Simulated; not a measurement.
The numbers below are computed, except where a source is named.
Species: Np3+. Configuration: [Rn] 5f4. Code: a radial shooting solver on a logarithmic mesh with Libxc functionals. Model: Dirac Kohn-Sham, revPBE, spin-unpolarised, spherical densities, point nucleus; open shells are shared between the two j in proportion to 2j + 1.

Radial electron density D(r) = 4 pi r^2 rho(r):

r (bohr)   D(r) (e/bohr)
0.0006342          13.59
0.0008664          20.56
0.001184           30.61
0.001617           44.60
0.002209           63.08
0.003018           85.69
0.004123           110.2
0.005632           132.0
0.007695           144.3
0.01051            142.4
0.01436            131.2
0.01962            128.1
0.0268             148.8
0.03662            177.0
0.05003            172.5
0.06834            147.0
0.09337            161.3
0.1276             171.5
0.1743             121.1
0.2381             116.4
0.3252             119.6
0.4479             62.64
0.6119             41.28
0.8359             30.99
1.142              16.70
1.56               9.915
2.131              4.105
2.912             0.7764
3.978            0.05952
5.435           0.001535

D(r) has 4 maxima, at r = 0.00861, 0.0413, 0.116, 0.286 bohr, and minima at 0.0178, 0.0729, 0.204 bohr, inside which lie 2.08, 10.86, 30.10 electrons.

Run time: the run behind this took 0.33 s of wall time on one thread (processor not recorded).
